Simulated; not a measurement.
Species: the arsenic ion As3+. Configuration: [Ar] 3d10 4s2 (the NIST ground configuration).

Calculated with a radial shooting solver on a logarithmic mesh with Libxc functionals: Dirac Kohn-Sham, PBE, spin-unpolarised, spherical densities, finite nucleus; Fermi nuclear charge, rms radius 4.0968 fm.

Energy parts (hartree):
total: -2258.89975
kinetic: 2309.93641
electron-nucleus: -5415.00115
Hartree: 928.97254
exchange-correlation: -82.80755

Orbitals (lengths in bohr, moments of r in powers of bohr; <r^-3> diverges for s and p1/2):
| orbital | occ. | eigenvalue (hartree) | <r^-3> |
|---|---|---|---|
| 1s1/2 | 2 | -431.8344 | - |
| 2s1/2 | 2 | -55.88597 | - |
| 2p1/2 | 2 | -50.06767 | - |
| 2p3/2 | 4 | -48.72368 | 1064 |
| 3s1/2 | 2 | -8.25572 | - |
| 3p1/2 | 2 | -6.29995 | - |
| 3p3/2 | 4 | -6.11517 | 147.6 |
| 3d3/2 | 4 | -2.76878 | 17.41 |
| 3d5/2 | 6 | -2.74179 | 16.89 |
| 4s1/2 | 2 | -1.63259 | - |

The highest occupied level is 4s1/2 at -44.425 eV. The density falls to 0.001 e/bohr^3 at r = 3.15 bohr. The electron density at the nucleus is 3.558e+04 e/bohr^3.

Timing: the calculation behind this took 0.07 s of wall time on one thread (processor not recorded).
